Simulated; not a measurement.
Values are calculated unless marked as measured or tabulated.
Effect of the nuclear size on the actinium ion Ac+, [Rn] 7s2. Level of theory: Dirac Kohn-Sham, relativistic LDA (MacDonald-Vosko exchange, VWN5 correlation), spin-unpolarised, spherical densities, finite nucleus; Fermi nuclear charge, rms radius 5.6697 fm (a radial shooting solver on a logarithmic mesh with Libxc functionals). The rms radius is varied about that value; shifts are against it.

rms radius (fm)  total energy shift (eV)  density at nucleus (e/bohr^3)  1s1/2 shift (meV)  2s1/2 shift (meV)  5p1/2 shift (meV)  6s1/2 shift (meV)  6p1/2 shift (meV)  7s1/2 shift (meV)  7p1/2 (empty) shift (meV)
4.8986                             -66.7                      5.142e+06             -25900              -4220              0.478              -10.5               1.45              -1.11                      0.574
5.3805                             -25.6                      4.896e+06              -9920              -1620              0.180              -4.00              0.555             -0.426                      0.220
5.6697                                 0                      4.763e+06              0.000              0.000              0.000              0.000              0.000              0.000                      0.000
5.8965                              20.5                      4.667e+06               7960               1300             -0.142               3.21             -0.445              0.342                     -0.176
6.5428                              80.9                      4.419e+06              31400               5120             -0.548               12.7              -1.76               1.35                     -0.696

Slopes of the eigenvalues against <r^2> in GHz/fm^2, as finite differences over the two radii next to the reference (eigenvalue slopes, not the field-shift constants of lines): 1s1/2 743000, 2s1/2 121000, 5p1/2 -13.4, 6s1/2 300, 6p1/2 -41.6, 7s1/2 31.9, 7p1/2 (empty) -16.5.

Run times: 5 timed runs behind this took 0.18 s of wall time each, on one thread (processor not recorded).
